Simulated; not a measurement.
# Energy profile

The step: CH₃BF₂ ([CH3][B]([F])[F]) + HCl → BClF₂ ([F][B]([F])[Cl]) + CH₄; bonds formed: B1–Cl6, C2–H5; bonds broken: B1–C2, H5–Cl6 (atoms numbered as in the saddle structure below).

B1  (-0.442, -0.699, 0.252)
C2  (0.056, 0.865, -0.270)
F3  (-1.108, -1.346, -0.700)
F4  (-0.918, -0.674, 1.493)
H5  (0.916, -0.203, -0.017)
Cl6  (1.489, -1.614, 0.366)
H7  (0.576, 1.513, 0.435)
H8  (0.427, 0.986, -1.287)
H9  (-0.996, 1.172, -0.273)
(Å)

Electronic energies by CCSD(T) at an estimated basis limit (MP2 extrapolated from triple and quadruple zeta, plus CCSD(T) − MP2 in triple zeta), on PBE0-D4/def2-TZVP structures; CH$_{4}$BClF$_{2}$, singlet; no counterpoise correction. Program: an electronic-structure code. Basis: def2-TZVPP and def2-QZVPP. Cores are frozen in the correlated methods. Extrapolation: Hartree–Fock as exp(−7.88 √X), correlation as X^−2.97.

Question: Give the profile in eV, counted from the separated reactants. (An estimate is asked for; the value comes from the calculation.)

Answer: Computed:
```tsv
point	eV
separated: CH$_{3}$BF$_{2}$ (linked as [CH3][B]([F])[F]; B1, C2, F3, F4, H7, H8, H9; singlet) + HCl (H5, Cl6; singlet)	0.000
start structure	-0.062
saddle	1.501
end structure	-0.718
separated: BClF$_{2}$ (linked as [F][B]([F])[Cl]; B1, F3, F4, Cl6; singlet) + CH$_{4}$ (C2, H5, H7, H8, H9; singlet)	-0.665
```

The T1 diagnostic stays at or below 0.013. The start structure is not quite a true minimum (one mode of 57i cm⁻¹). The end structure is not quite a true minimum (one mode of 55i cm⁻¹).

Hydrogen chloride, the by-product of chloride precursors, can attack films and sites by steps of this kind.

For scale, one of the runs: CCSD(T)/def2-TZVPP, 222 basis functions, launched by `dft run in.yaml --threads 4 --pin off --events-out ev --progress --plain --max-ram 9574MiB`. Time: 81 s of wall clock on 4 CPU threads of an Intel Xeon; the host was shared. Peak host memory: 3.7 GiB.
